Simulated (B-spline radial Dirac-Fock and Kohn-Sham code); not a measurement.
Method: relaxed Dirac-Fock hole states (ΔSCF) with Breit and QED corrections and a finite nucleus. Computed with an atomic code on a B-spline grid. Free neutral atoms.

Question: Order these X-ray lines by photon energy, lowest first.
A. Fr Lη
B. Au Lη
C. Kr Kβ3
D. At Lγ1
E. Hg Lγ5
F. Sm Lγ3

Answer: F (7483.8 eV), B (10300.2 eV), A (13246.0 eV), E (13400.0 eV), C (14101.1 eV), D (16245.7 eV).

Question: Order these X-ray lines by photon energy, lowest first.
A. Ru Lγ2
B. Fe Kβ3
C. Dy Lℓ
D. Am Mα1
E. Xe Lγ1
F. Tm Lα1

Answer: A (3182.0 eV), D (3444.8 eV), E (5039.1 eV), C (5740.2 eV), B (7053.4 eV), F (7179.3 eV).
